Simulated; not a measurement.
Reactions of C₂H₄AlClO (`O[C]([AlH2])=CCl`).

Computed with an electronic-structure code on PBE0-D4/def2-TZVP structures; ΔE is electronic, products minus reactants. CCSD(T)/CBS is the MP2 limit (def2-TZVPP, def2-QZVPP) plus CCSD(T) − MP2 in def2-TZVPP, frozen cores. This one scheme is used for every species. Double bonds are as drawn, so ΔE can hold a change between cis and trans. DFT in def2-TZVPP. Each species was taken in one conformer, which may not be the lowest. Close contacts that the SMILES don't draw, and that count in the energies: Cl···Al 2.60 Å in `[CH3][Al]([OH])[CH2]Cl`; Cl···Al 2.50 Å in `[CH3][Al]([AlH2])[CH2]Cl`.

```json
{"reaction": "`O/[C]([AlH2])=C\\Cl` + `BO` → `OB/[C]([AlH2])=C\\Cl` + H₂O", "CCSD(T)/CBS(def2) (kJ/mol)": "-89"}
{"reaction": "`O/[C]([AlH2])=C\\Cl` + H₂O → `OC(O)=CCl` + `[AlH3]`", "CCSD(T)/CBS(def2) (kJ/mol)": "75"}
{"reaction": "`O/[C]([AlH2])=C\\Cl` → `[Cl][Al]1[CH2]C[O]1`", "CCSD(T)/CBS(def2) (kJ/mol)": "-358"}
{"reaction": "`O/[C]([AlH2])=C\\Cl` + H–F → `[F][AlH2]` + `O/C=C\\Cl`", "CCSD(T)/CBS(def2) (kJ/mol)": "-173"}
{"reaction": "`O/[C]([AlH2])=C\\Cl` + H₂ → `C=[C](O)[AlH2]` + HCl", "CCSD(T)/CBS(def2) (kJ/mol)": "?"}
{"reaction": "`O/[C]([AlH2])=C\\Cl` + `[CH3][Al]([OH])[CH2]Cl` → `[CH3][Al]([AlH2])[CH2]Cl` + `OC(O)=CCl`", "CCSD(T)/CBS(def2) (kJ/mol)": "?"}
```

(1) Fill in the missing values. (An estimate is asked.)

Largest T1 diagnostic: 0.014, for `BO`.

## Answers

(1) Computed: `O/[C]([AlH2])=C\Cl` + H₂ → `C=[C](O)[AlH2]` + HCl: -57.9 kJ/mol; `O/[C]([AlH2])=C\Cl` + `[CH3][Al]([OH])[CH2]Cl` → `[CH3][Al]([AlH2])[CH2]Cl` + `OC(O)=CCl`: +203.0 kJ/mol.

Wall times of runs on species here (2 to 12 atoms): CCSD(T)/def2-QZVPP single point (7 runs), 0.15 to 37 s each; PBE0-D4/def2-TZVP vibrational analysis (10 runs), 0.15 s to 2.1 min each; MP2/def2-QZVPP single point (8 runs), 14 to 47 s each; CCSD(T)/def2-TZVPP single point (15 runs), 0.1 s to 5.1 min each. They ran on 2 to 4 threads of various Arm Neoverse and Intel Xeon processors (where recorded). Some hosts were shared, so the times are rough. The program was a development build.
